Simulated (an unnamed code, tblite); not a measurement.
Cost and result up the ladder for Ru(C5H4Me)(CO)2(CN) (C₉H₇NO₂Ru) (20 atoms). Total charge 0; singlet. Geometry: r2SCAN-D4/def2-SVP.

Cartesian coordinates in Å:
```
Ru -0.1900 -0.7941 -0.5826
C 0.1361 1.0589 0.6861
C 0.7349 2.3416 0.2067
C -1.2596 0.7068 0.7248
C -1.4032 -0.5796 1.3244
C -0.0850 -1.0380 1.6795
C 0.8462 -0.0377 1.2929
H 1.7234 2.1657 -0.2419
H 0.8584 3.0479 1.0451
H 0.0955 2.8217 -0.5477
H -2.0741 1.3276 0.3484
H -2.3393 -1.1055 1.5084
H 0.1572 -1.9866 2.1586
H 1.9300 -0.1034 1.3910
C -0.9528 -0.2233 -2.1810
O -1.4464 0.1670 -3.1459
C -0.4318 -2.5882 -1.0464
O -0.5928 -3.7018 -1.2907
C 1.6024 -0.7799 -1.4525
N 2.6908 -0.6992 -1.8773
```

The unnamed code on 4 threads of Arm Neoverse V2 on a shared host; xTB runs through tblite. Times are rough, summed over both states, and most runs start from the orbitals of an earlier one. PBE0-D4/def2-TZVP serves as the yardstick here, not as an exact answer. The other state is a doublet.

In the def2 sets Ru takes a core potential; there is no spin–orbit coupling. The xTB rows come from tblite.

Raw xTB energies of ions are shifted by several eV.

| level | functions | wall time | vertical IE (eV) | difference from PBE0-D4/def2-TZVP (eV) |
| --- | --- | --- | --- | --- |
| GFN2-xTB | 64 | – | 13.23 | 4.48 |
| GFN1-xTB | 71 | – | 14.29 | 5.55 |
| PBE-D4/def2-TZVP (with forces) | 454 | 50 s | 8.56 | -0.18 |
| r2SCAN-D4/def2-TZVP | 454 | 95 s | 8.60 | -0.14 |
| PBE0-D4/def2-TZVP | 454 | 2.1 min | 8.74 | 0.00 |
